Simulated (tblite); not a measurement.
Compound: C4H10OP2.
Z-matrix (Å and degrees, GFN2-xTB geometry), rows numbered from 1:
```
O 
P   1  1.4637
C   2  1.8321  1  113.96
C   3  1.5252  2  107.18  1    63.61
P   4  1.8635  3  109.82  2    70.77
C   5  1.8635  4   97.18  3   -69.70
C   6  1.5252  5  109.81  4    69.70
H   2  1.3973  1  114.29  3  -119.62
H   3  1.0945  2  107.47  1   -55.65
H   3  1.0914  2  110.77  1  -174.69
H   4  1.0941  3  110.75  2  -169.97
H   4  1.0950  3  109.47  2   -50.15
H   5  1.4010  4   95.14  3  -165.59
H   6  1.0950  5  110.04  4   -50.88
H   6  1.0941  5  108.02  4  -169.39
H   7  1.0944  2  107.48  1    55.60
H   7  1.0913  2  110.81  1   174.66
```

Level: GFN2-xTB in tblite, geometry and Hessian alike; calculated harmonic values, unscaled, isolated species. This tight-binding method is rough: wavenumbers can miss measured ones by several per cent, in bad cases by 10 to 20. Modes of hydrogen on phosphorus can be 10 to 20 % off. One conformer, not necessarily the lowest.

Harmonic wavenumbers (cm⁻¹): 112.5, 172.4, 199.2, 278.6, 290.7, 329.9, 349.2, 482.3, 649.9, 670.5, 675.1, 694.6, 750.9, 814.0, 815.8, 846.0, 848.8, 883.7, 900.7, 960.3, 1037.3, 1042.6, 1048.5, 1069.6, 1122.3, 1135.5, 1242.1, 1244.3, 1249.4, 1257.0, 1286.4, 1412.8, 1420.0, 1431.8, 1440.3, 2258.0, 2262.6, 2925.5, 2930.4, 2933.2, 2934.4, 2946.1, 2946.4, 2966.3, 2970.2.

A = 2926, B = 1536, C = 1230 MHz; mass 136.021 u (most abundant isotopes); point group Cs, symmetry number 1.

**Question.** Zero-point energy?

**Answer.** Half the sum of the wavenumbers: 29119 cm⁻¹ = 83.26 kcal/mol.

**Question.** Give the ideal-gas entropy at 273.15 K and 1 bar in the rigid-rotor, harmonic-oscillator model (classical rotation).

**Answer.** Translation 40.23, rotation 28.19, vibration 15.27: S = 83.7 cal/(mol K).

**Question.** And Cp and H(273.15 K) − H(0)?

**Answer.** Cp = 30.08 cal/(mol K), of which vibrations give 22.13 (their classical limit is 45 R = 89.4); H(273.15 K) − H(0) = 4.74 kcal/mol without the zero-point energy, 2.57 from vibrations.

**Question.** How do the functions run with temperature in this model?

**Answer.** 
```json
{"T (K)": "100", "S (cal/(mol K))": "63.3", "Cp (cal/(mol K))": "13.9", "H − H(0) (kcal/mol)": "1.00", "G − H(0) (kcal/mol)": "-5.33", "ln q(vib)": "0.42"}
{"T (K)": "200", "S (cal/(mol K))": "75.5", "Cp (cal/(mol K))": "22.7", "H − H(0) (kcal/mol)": "2.82", "G − H(0) (kcal/mol)": "-12.29", "ln q(vib)": "1.75"}
{"T (K)": "300", "S (cal/(mol K))": "86.6", "Cp (cal/(mol K))": "32.9", "H − H(0) (kcal/mol)": "5.59", "G − H(0) (kcal/mol)": "-20.41", "ln q(vib)": "3.42"}
{"T (K)": "500", "S (cal/(mol K))": "107.9", "Cp (cal/(mol K))": "50.8", "H − H(0) (kcal/mol)": "14.06", "G − H(0) (kcal/mol)": "-39.88", "ln q(vib)": "7.29"}
{"T (K)": "800", "S (cal/(mol K))": "135.7", "Cp (cal/(mol K))": "67.2", "H − H(0) (kcal/mol)": "32.00", "G − H(0) (kcal/mol)": "-76.55", "ln q(vib)": "13.43"}
{"T (K)": "1000", "S (cal/(mol K))": "151.5", "Cp (cal/(mol K))": "74.1", "H − H(0) (kcal/mol)": "46.16", "G − H(0) (kcal/mol)": "-105.30", "ln q(vib)": "17.37"}
```

q(vib) and H(0) count from the zero-point level.

**Question.** What must be added to the electronic energy to get the Gibbs energy at 273.15 K and 1 bar?

**Answer.** ZPE + [H(273.15 K) − H(0)] − T·S = 83.26 + 4.74 − 22.86 = 65.14 kcal/mol.

**Question.** Blend soft modes into free rotors: weight 1/[1 + (100 cm⁻¹/ν̃)⁴] for the oscillator and the rest for a rotor with moment μB/(μ + B), μ = h/(8π²ν), B = 10⁻⁴⁴ kg m². What vibrational entropy results?

**Answer.** 15.14 cal/(mol K) in place of 15.27, which changes −T·S at 273.15 K by +0.04 kcal/mol.

**Question.** Which modes carry the vibrational entropy at 273.15 K?

**Answer.** 112.5 cm⁻¹: 3.06; 172.4 cm⁻¹: 2.25; 199.2 cm⁻¹: 1.98; 278.6 cm⁻¹: 1.39; 290.7 cm⁻¹: 1.32; 329.9 cm⁻¹: 1.12 cal/(mol K); the other 39 give 4.14 together.

Hindered rotation and anharmonicity are outside this model. Other conformers, if any are populated, would add a mixing term that is left out.

The run took 0.47 s wall on Arm Neoverse V2, one thread, shared host with 32 logical CPUs at a one-minute load of 18. This covers the Hessian and the dipole derivatives.
